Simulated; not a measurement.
C4H11O2, charge +1, triplet, at the geometry of the source list (a higher spin typed on purpose: for a closed-shell molecule this is an excited state); B3LYP/STO-3G.

The program was given this input:
Input:
```yaml
crystal:
  periodic: [false, false, false]
  atoms:
    - {symbol: C, position_ang: [1.93060000, -0.08730000, -1.56730000]}
    - {symbol: O, position_ang: [0.63350000, -0.01390000, -0.97590000]}
    - {symbol: C, position_ang: [0.57850000, 0.56490000, 0.32720000]}
    - {symbol: C, position_ang: [-0.59750000, -0.16080000, 1.02790000]}
    - {symbol: C, position_ang: [-1.92710000, 0.53040000, 0.81500000]}
    - {symbol: O, position_ang: [-0.59460000, -1.47940000, 0.39330000]}
    - {symbol: H, position_ang: [2.62190000, -0.64650000, -0.93340000]}
    - {symbol: H, position_ang: [1.80380000, -0.59500000, -2.52060000]}
    - {symbol: H, position_ang: [2.31800000, 0.91650000, -1.74010000]}
    - {symbol: H, position_ang: [0.39530000, 1.63880000, 0.26010000]}
    - {symbol: H, position_ang: [1.51860000, 0.39250000, 0.85960000]}
    - {symbol: H, position_ang: [-0.39250000, -0.30930000, 2.09050000]}
    - {symbol: H, position_ang: [-2.10730000, 0.71080000, -0.24240000]}
    - {symbol: H, position_ang: [-1.92870000, 1.48670000, 1.32630000]}
    - {symbol: H, position_ang: [-2.74270000, -0.05820000, 1.22640000]}
    - {symbol: H, position_ang: [-1.50240000, -1.75090000, 0.16710000]}
    - {symbol: H, position_ang: [-0.00750000, -1.13950000, -0.51360000]}
basis:
  gaussian:
    orbitals: STO-3G
hamiltonian:
  xc: b3lyp
total_charge: 1
magnetization: {spin_polarized: false, initial_magnetization: 2}
```

What does the program print? Leave out banner, timings and long lists.


```
Functional definition: B3LYP
596 factors; integrals over basis functions are off by at most 5.0e-5 eV
mean field evaluation 1: about -8297.5572 eV, gradient 1.7e1 eV
mean field evaluation 2: about -8297.5588 eV, gradient 1.7e1 eV
mean field evaluation 4: about -8297.7261 eV, gradient 1.7e1 eV
mean field evaluation 8: about -8299.0243 eV, gradient 4.4e-1 eV
mean field evaluation 16: about -8299.0197 eV, gradient 3.7e-3 eV
mean field evaluation 32: about -8294.4674 eV, gradient 2.1e1 eV
mean field -8299.01965913 eV, -304.9833471955 hartree, gradient 5.4e-5 eV, S^2 2.000000; 3 other end points of the search recorded, 0 dependent functions left out
reference -8299.01989295 eV, -304.9833557881 hartree; 26, 24 occupied and 15, 17 virtual orbitals, 596 factors
Total energy: -8299.01989295 eV, -304.9833557881 hartree
```
